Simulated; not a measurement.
Species: Pa III. Configuration: [Rn] 5f1 6d1 7s1 (not the ground configuration).

All-electron calculation, scalar-relativistic Kohn-Sham, PBE, spin-polarised, spherical densities, finite nucleus; open shells are filled with parallel spins first (spin-orbit coupling, left out, can overturn this in heavy ions); Fermi nuclear charge, rms radius 5.6995 fm. Program: a radial shooting solver on a logarithmic mesh with Libxc functionals.

Energy parts (hartree):
part                       energy
total                 -27189.8685
kinetic                31794.7386
electron-nucleus      -68605.3295
Hartree                10082.5747
exchange-correlation    -461.8523

Orbitals (lengths in bohr, moments of r in powers of bohr):
[
 {"orbital": "1s up", "occ.": "1", "eigenvalue (hartree)": "-4149.273", "<r^2>": "0.0002701"},
 {"orbital": "1s down", "occ.": "1", "eigenvalue (hartree)": "-4149.273", "<r^2>": "0.0002701"},
 {"orbital": "2s up", "occ.": "1", "eigenvalue (hartree)": "-773.2372", "<r^2>": "0.004041"},
 {"orbital": "2s down", "occ.": "1", "eigenvalue (hartree)": "-773.2363", "<r^2>": "0.004041"},
 {"orbital": "2p up", "occ.": "3", "eigenvalue (hartree)": "-645.3471", "<r^2>": "0.003591"},
 {"orbital": "2p down", "occ.": "3", "eigenvalue (hartree)": "-645.3463", "<r^2>": "0.003591"},
 {"orbital": "3s up", "occ.": "1", "eigenvalue (hartree)": "-195.0255", "<r^2>": "0.02588"},
 {"orbital": "3s down", "occ.": "1", "eigenvalue (hartree)": "-195.0219", "<r^2>": "0.02588"},
 {"orbital": "3p up", "occ.": "3", "eigenvalue (hartree)": "-159.3990", "<r^2>": "0.02763"},
 {"orbital": "3p down", "occ.": "3", "eigenvalue (hartree)": "-159.3952", "<r^2>": "0.02762"},
 {"orbital": "3d up", "occ.": "5", "eigenvalue (hartree)": "-127.8544", "<r^2>": "0.02299"},
 {"orbital": "3d down", "occ.": "5", "eigenvalue (hartree)": "-127.8512", "<r^2>": "0.02299"},
 {"orbital": "4s up", "occ.": "1", "eigenvalue (hartree)": "-49.85175", "<r^2>": "0.1199"},
 {"orbital": "4s down", "occ.": "1", "eigenvalue (hartree)": "-49.84875", "<r^2>": "0.1199"},
 {"orbital": "4p up", "occ.": "3", "eigenvalue (hartree)": "-38.20064", "<r^2>": "0.1395"},
 {"orbital": "4p down", "occ.": "3", "eigenvalue (hartree)": "-38.19801", "<r^2>": "0.1395"},
 {"orbital": "4d up", "occ.": "5", "eigenvalue (hartree)": "-26.26034", "<r^2>": "0.1526"},
 {"orbital": "4d down", "occ.": "5", "eigenvalue (hartree)": "-26.25742", "<r^2>": "0.1526"},
 {"orbital": "4f up", "occ.": "7", "eigenvalue (hartree)": "-13.54075", "<r^2>": "0.1538"},
 {"orbital": "4f down", "occ.": "7", "eigenvalue (hartree)": "-13.53662", "<r^2>": "0.1538"},
 {"orbital": "5s up", "occ.": "1", "eigenvalue (hartree)": "-11.52945", "<r^2>": "0.5198"},
 {"orbital": "5s down", "occ.": "1", "eigenvalue (hartree)": "-11.51594", "<r^2>": "0.5192"},
 {"orbital": "5p up", "occ.": "3", "eigenvalue (hartree)": "-7.95242", "<r^2>": "0.6604"},
 {"orbital": "5p down", "occ.": "3", "eigenvalue (hartree)": "-7.93487", "<r^2>": "0.6594"},
 {"orbital": "5d up", "occ.": "5", "eigenvalue (hartree)": "-4.12942", "<r^2>": "0.9268"},
 {"orbital": "5d down", "occ.": "5", "eigenvalue (hartree)": "-4.10678", "<r^2>": "0.9244"},
 {"orbital": "6s up", "occ.": "1", "eigenvalue (hartree)": "-2.33031", "<r^2>": "2.479"},
 {"orbital": "6s down", "occ.": "1", "eigenvalue (hartree)": "-2.29580", "<r^2>": "2.465"},
 {"orbital": "6p up", "occ.": "3", "eigenvalue (hartree)": "-1.44747", "<r^2>": "3.670"},
 {"orbital": "6p down", "occ.": "3", "eigenvalue (hartree)": "-1.40697", "<r^2>": "3.629"},
 {"orbital": "5f up", "occ.": "1", "eigenvalue (hartree)": "-0.74205", "<r^2>": "2.530"},
 {"orbital": "5f down", "occ.": "0", "eigenvalue (hartree)": "-0.70778", "<r^2>": "2.468"},
 {"orbital": "6d up", "occ.": "1", "eigenvalue (hartree)": "-0.61857", "<r^2>": "7.871"},
 {"orbital": "7s up", "occ.": "1", "eigenvalue (hartree)": "-0.61239", "<r^2>": "12.97"},
 {"orbital": "6d down", "occ.": "0", "eigenvalue (hartree)": "-0.56683", "<r^2>": "7.773"},
 {"orbital": "7s down", "occ.": "0", "eigenvalue (hartree)": "-0.55762", "<r^2>": "12.92"}
]

The highest occupied level is 7s up at -16.664 eV. The configuration is held as typed, so some empty levels lie below it. The spin density at the nucleus is 215.9 e/bohr^3 (1s 0.7, 2s -0.4, 3s -1.8, 4s 2.1, 5s -9.0, 6s -7.0, 7s 231.3). The electron density at the nucleus is 6.298e+06 e/bohr^3 (large components only). Spin moment in Bohr magnetons: 3.

Cost: the calculation behind this needed 0.44 s of wall time on one thread (processor not recorded).
